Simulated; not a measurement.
## Worked example: the step energy

An elementary step of CH$_{6}$BCl$_{2}$N, singlet (CH₃BCl₂ ([CH3][B]([Cl])[Cl]) + NH₃ → BNH₂Cl₂ ([NH2][B]([Cl])[Cl]) + CH₄; B–C, H–N broken or loosened, B–N, C–H formed or tightened). “Start” and “end” are the PBE0-D4/def2-TZVP structures reached by relaxing down either side of its saddle point, with the molecules still in contact.

Basis: def2-TZVPP and def2-QZVPP; cores frozen in the correlated methods.

Energies in eV:

| quantity | end | start |
| --- | --- | --- |
| Hartree–Fock, triple zeta (X = 3) | -28291.96715 | -28291.41839 |
| Hartree–Fock, quadruple zeta (X = 4) | -28292.81391 | -28292.25896 |
| MP2 correlation, X = 3 | -24.16184 | -24.55262 |
| MP2 correlation, X = 4 | -26.14941 | -26.56554 |
| CCSD(T) correlation, X = 3 | -26.78751 | -27.12575 |

(1) Work out the step energy at the basis limit: extrapolate Hartree–Fock as E(X) = E∞ + A exp(−7.88 √X) and the MP2 correlation as E(X) = E∞ + B X^−2.97 (the exponents that Neese and Valeev fitted for def2-TZVPP and QZVPP), then add CCSD(T) − MP2 in triple zeta.

No T1 diagnostic of these runs exceeds 0.010.

Answers

(1) Each step is linear, so take the differences first (end − start): Hartree–Fock -0.54876 (X = 3) and -0.55495 (X = 4); MP2 correlation 0.39078 and 0.41613; CCSD(T) correlation 0.33824.
Two points give E∞ = E(4) + w [E(4) − E(3)], with w = 1/(exp(7.88 (2 − √3)) − 1) = 0.1377 for Hartree–Fock and w = 1/((4/3)^2.97 − 1) = 0.7407 for the correlation.
Hartree–Fock: -0.55495 + 0.1377 × (-0.00619) = -0.5558 eV.
MP2 correlation: 0.41613 + 0.7407 × 0.02535 = 0.4349 eV.
CCSD(T) − MP2: 0.33824 − 0.39078 = -0.0525 eV.
Sum: -0.5558 + 0.4349 + (-0.0525) = -0.1734 eV, or -4.00 kcal/mol. Plain CCSD(T) in triple zeta gives -0.2105 eV, so the larger basis shifts the result by 0.0371 eV.

The step is the kind of exchange with an N–H group that builds nitride films in atomic layer and chemical vapour deposition.

Labels in which every atom is bracketed show which atoms are joined, not bond orders.

For scale, one of the runs: CCSD(T)/def2-TZVPP, 261 basis functions, launched by `dft run in.yaml --threads 8 --pin off --events-out ev --progress --plain --max-ram 19148MiB`. The run took 63 s on 8 CPU threads of an Intel Xeon Platinum 8375C (shared host), with 6.2 GiB of host memory at its peak.
